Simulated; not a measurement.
Nudged elastic band run: CH9BN2

Input:

```yaml
crystal:
  periodic: [false, false, false]
  atoms:
    - { symbol: B, position_ang: [-0.023568, -0.512931, -0.272037] }
    - { symbol: H, position_ang: [-0.076732, -1.072684, 0.789557] }
    - { symbol: C, position_ang: [1.361027, -0.182203, -0.952785] }
    - { symbol: H, position_ang: [1.957104, -1.096587, -1.079932] }
    - { symbol: H, position_ang: [1.280804, 0.304991, -1.933422] }
    - { symbol: H, position_ang: [1.959452, 0.471965, -0.302694] }
    - { symbol: "N", position_ang: [-1.245038, -0.164672, -0.864076] }
    - { symbol: H, position_ang: [-2.143338, -0.384594, -0.455928] }
    - { symbol: H, position_ang: [-1.315751, 0.291855, -1.765151] }
    - { symbol: "N", position_ang: [-0.466013, 2.593576, 1.407458] }
    - { symbol: H, position_ang: [-0.850255, 1.93743, 0.726721] }
    - { symbol: H, position_ang: [0.440057, 2.880849, 1.038448] }
    - { symbol: H, position_ang: [-0.262648, 2.041006, 2.240443] }
basis:
  gaussian: { orbitals: "6-31G*" }
hamiltonian:
  xc: b3lyp
neb:
  order_check: false
  images: 4
  f_tol: 0.03
  max_iterations: 60
  climbing: false
  final_atoms:
    - { symbol: B, position_ang: [-0.10212809, 0.60673016, -0.64231744] }
    - { symbol: H, position_ang: [-0.15574945, 0.45479326, 3.58109733] }
    - { symbol: C, position_ang: [1.33368073, 0.0815046, -1.08932004] }
    - { symbol: H, position_ang: [1.36121321, -1.01160561, -1.18626949] }
    - { symbol: H, position_ang: [1.61150046, 0.4906082, -2.07085326] }
    - { symbol: H, position_ang: [2.12765803, 0.36527427, -0.38776991] }
    - { symbol: "N", position_ang: [-1.27278816, 0.02393156, -1.20079192] }
    - { symbol: H, position_ang: [-1.2344029, -0.75072893, -1.8449948] }
    - { symbol: H, position_ang: [-2.21534329, 0.30701898, -0.97369146] }
    - { symbol: "N", position_ang: [-0.20618354, 1.66796966, 0.30388543] }
    - { symbol: H, position_ang: [-1.07554586, 2.1082257, 0.57099363] }
    - { symbol: H, position_ang: [0.60683916, 2.14512886, 0.66207403] }
    - { symbol: H, position_ang: [-0.16364929, 0.6191503, 2.85455988] }
  initial_path:
    images:
      - { positions_ang: [[-0.023568, -0.512931, -0.272037], [-0.076732, -1.072684, 0.789557], [1.361027, -0.182203, -0.952785], [1.957104, -1.096587, -1.079932], [1.280804, 0.304991, -1.933422], [1.959452, 0.471965, -0.302694], [-1.245038, -0.164672, -0.864076], [-2.143338, -0.384594, -0.455928], [-1.315751, 0.291855, -1.765151], [-0.466013, 2.593576, 1.407458], [-0.850255, 1.93743, 0.726721], [0.440057, 2.880849, 1.038448], [-0.262648, 2.041006, 2.240443]] }
      - { positions_ang: [[-0.01413454, -0.30746884, -0.16179679], [-0.04451485, -0.63943518, 1.09114549], [1.3700721, -0.11131696, -0.89160248], [1.85919539, -1.0789118, -1.03365356], [1.26646953, 0.38175562, -1.87208326], [2.03764966, 0.49776464, -0.26694893], [-1.28469882, -0.10021062, -0.82569148], [-2.09129273, -0.55833986, -0.53864482], [-1.42723402, 0.49872099, -1.61958564], [-0.37126234, 2.25405762, 1.07505106], [-0.97413528, 2.05506786, 0.60965706], [0.4921828, 2.63146479, 1.04196792], [-0.20319588, 1.58485273, 1.96878744]] }
      - { positions_ang: [[-0.00470108, -0.10200668, -0.05155658], [-0.0122977, -0.20618636, 1.39273397], [1.3791172, -0.04043092, -0.83041997], [1.76128678, -1.0612366, -0.98737512], [1.25213505, 0.45852024, -1.81074451], [2.11584732, 0.52356428, -0.23120387], [-1.32435965, -0.03574923, -0.78730696], [-2.03924747, -0.73208572, -0.62136165], [-1.53871704, 0.70558697, -1.47402027], [-0.27651169, 1.91453924, 0.74264412], [-1.09801556, 2.17270573, 0.49259312], [0.5443086, 2.38208059, 1.04548784], [-0.14374377, 1.12869946, 1.69713188]] }
      - { positions_ang: [[-0.0204131, 0.12192555, -0.12561267], [-0.02810119, 0.09930909, 1.95104204], [1.37364794, 0.0123106, -0.85772697], [1.64210862, -1.04424032, -1.00864262], [1.31827435, 0.49564368, -1.83823077], [2.14948853, 0.50222613, -0.24821905], [-1.32990968, 0.00197148, -0.85465015], [-1.85746045, -0.8053127, -0.89917501], [-1.7186355, 0.70861977, -1.31572837], [-0.2245458, 1.72941797, 0.5219296], [-1.14307373, 2.20686487, 0.46144764], [0.57766503, 2.23493656, 0.97021305], [-0.12394403, 0.84432832, 1.81995526]] }
      - { positions_ang: [[-0.0612706, 0.36432785, -0.38396505], [-0.09192532, 0.27705117, 2.76606969], [1.35366434, 0.0469076, -0.9735235], [1.50166091, -1.02792296, -1.09745605], [1.46488741, 0.49312594, -1.95454201], [2.13857328, 0.4337502, -0.31799448], [-1.30134892, 0.01295152, -1.02772103], [-1.54593167, -0.77802082, -1.3720849], [-1.9669894, 0.50781938, -1.14470991], [-0.21536467, 1.69869381, 0.41290751], [-1.1093098, 2.15754528, 0.51622064], [0.5922521, 2.19003271, 0.81614354], [-0.14379666, 0.73173931, 2.33725757]] }
      - { positions_ang: [[-0.10212809, 0.60673016, -0.64231744], [-0.15574945, 0.45479326, 3.58109733], [1.33368073, 0.0815046, -1.08932004], [1.36121321, -1.01160561, -1.18626949], [1.61150046, 0.4906082, -2.07085326], [2.12765803, 0.36527427, -0.38776991], [-1.27278816, 0.02393156, -1.20079192], [-1.2344029, -0.75072893, -1.8449948], [-2.21534329, 0.30701898, -0.97369146], [-0.20618354, 1.66796966, 0.30388543], [-1.07554586, 2.1082257, 0.57099363], [0.60683916, 2.14512886, 0.66207403], [-0.16364929, 0.6191503, 2.85455988]] }
```

Launched with:

```bash
$ dft run input.yaml --threads 1 --pin off --max-ram 2048MiB --backend cpu --events-out ev --progress --plain --runs-dir out
```

Output, in part (warnings, iteration lines, the closing report on the highest movable image, with atoms numbered from 0):

```
NEB end point (image 0): max|allowed force component| = 2.675e-2 eV/Å (the criterion of neb.relax_end_points is 1.000e-2)
NEB end point (image 5): max|allowed force component| = 6.484e-3 eV/Å (the criterion of neb.relax_end_points is 1.000e-2)
NEB iter   1: max|band force component| = 1.791e1 eV/Å  barrier→ = 4.0500 eV  barrier← = 4.6418 eV  Δτ_max = 0.2000 Å  (145 SCF iters)
NEB iter   2: max|band force component| = 5.116e0 eV/Å  barrier→ = 1.8281 eV  barrier← = 2.4199 eV  Δτ_max = 0.2000 Å  (110 SCF iters)
NEB iter   3: max|band force component| = 3.526e0 eV/Å  barrier→ = 1.1734 eV  barrier← = 1.7652 eV  Δτ_max = 0.1940 Å  (109 SCF iters)
NEB iter   4: max|band force component| = 1.969e0 eV/Å  barrier→ = 0.9601 eV  barrier← = 1.5519 eV  Δτ_max = 0.1982 Å  (104 SCF iters)
NEB iter   5: max|band force component| = 8.535e-1 eV/Å  barrier→ = 0.6874 eV  barrier← = 1.2793 eV  Δτ_max = 0.1910 Å  (104 SCF iters)
NEB iter   6: max|band force component| = 1.365e0 eV/Å  barrier→ = 0.5417 eV  barrier← = 1.1335 eV  Δτ_max = 0.0687 Å  (100 SCF iters)
NEB iter   7: max|band force component| = 3.484e-1 eV/Å  barrier→ = 0.4321 eV  barrier← = 1.0239 eV  Δτ_max = 0.0511 Å  (95 SCF iters)
NEB iter   8: max|band force component| = 1.280e-1 eV/Å  barrier→ = 0.4181 eV  barrier← = 1.0099 eV  Δτ_max = 0.0400 Å  (94 SCF iters)
NEB iter   9: max|band force component| = 8.078e-2 eV/Å  barrier→ = 0.4198 eV  barrier← = 1.0116 eV  Δτ_max = 0.0268 Å  (93 SCF iters)
NEB iter  10: max|band force component| = 5.722e-2 eV/Å  barrier→ = 0.4183 eV  barrier← = 1.0101 eV  Δτ_max = 0.0365 Å  (93 SCF iters)
NEB iter  11: max|band force component| = 4.375e-2 eV/Å  barrier→ = 0.4185 eV  barrier← = 1.0103 eV  Δτ_max = 0.0112 Å  (89 SCF iters)
NEB iter  12: max|band force component| = 4.238e-2 eV/Å  barrier→ = 0.4178 eV  barrier← = 1.0096 eV  Δτ_max = 0.0098 Å  (80 SCF iters)
NEB iter  13: max|band force component| = 1.829e-2 eV/Å  barrier→ = 0.4157 eV  barrier← = 1.0075 eV  Δτ_max = 0.0000 Å  (182 SCF iters)
Total energy: -4841.04045472 eV, -177.9049553359 hartree
Atom 0 at    -0.111845     0.179739     0.129060 Å, force     0.005041    -0.270194     0.108894 eV/Å
Atom 1 at    -0.078870    -0.465751     1.178484 Å, force    -0.051082    -0.207008    -0.293901 eV/Å
Atom 2 at     1.270483     0.025556    -0.698970 Å, force     0.011163    -0.007735     0.000542 eV/Å
Atom 3 at     1.319642    -1.014370    -1.052851 Å, force     0.080358     0.016617    -0.042353 eV/Å
Atom 4 at     1.367367     0.660366    -1.595889 Å, force    -0.065559     0.036675     0.018159 eV/Å
Atom 5 at     2.176132     0.176565    -0.090349 Å, force     0.006521     0.018021    -0.012073 eV/Å
Atom 6 at    -1.450358     0.015030    -0.583215 Å, force     0.012030    -0.012313    -0.017166 eV/Å
Atom 7 at    -1.458841    -0.907269    -1.026659 Å, force    -0.195754     0.084921     0.149141 eV/Å
Atom 8 at    -1.565505     0.668109    -1.362398 Å, force     0.196385    -0.060709    -0.140081 eV/Å
Atom 9 at    -0.189373     1.724157     0.781828 Å, force    -0.001643     0.098582     0.274164 eV/Å
Atom 10 at    -1.151023     2.068543     0.739170 Å, force     0.009616    -0.066551     0.015493 eV/Å
Atom 11 at     0.444921     2.426147     0.398634 Å, force    -0.021572    -0.032543    -0.018469 eV/Å
Atom 12 at     0.042374     1.551179     1.759757 Å, force     0.014495     0.402238    -0.042350 eV/Å
Dipole moment:     0.078471     0.907051     0.192367 e Å
```

The forces met the threshold. No image climbed, so the highest image needn't sit at the top of the path. A band with more images between the same ends climbed to 1.75 eV, so this one has probably stepped over the top. The orbitals stay closed-shell, which can raise the energy where a bond breaks towards radicals; this wasn't checked here.

Final band (atoms are numbered from 1 in the order of the input):

```csv
image,path coordinate (Å),energy (eV),B1–H2 (Å),N10–H13 (Å),B1–N10 (Å)
0,0.00,0.00,1.20,1.02,3.56
1,1.49,0.14,1.20,1.02,2.90
2,2.98,0.42,1.23,1.02,1.68
3,4.48,0.26,2.21,2.08,1.43
4,5.97,-0.57,3.50,2.67,1.43
5,7.46,-0.59,4.23,2.76,1.43
```

Run time: 100 s on 1 thread of Intel(R) Xeon(R) 6975P-C (Granite Rapids), on a shared host, peak memory 0.17 GiB.
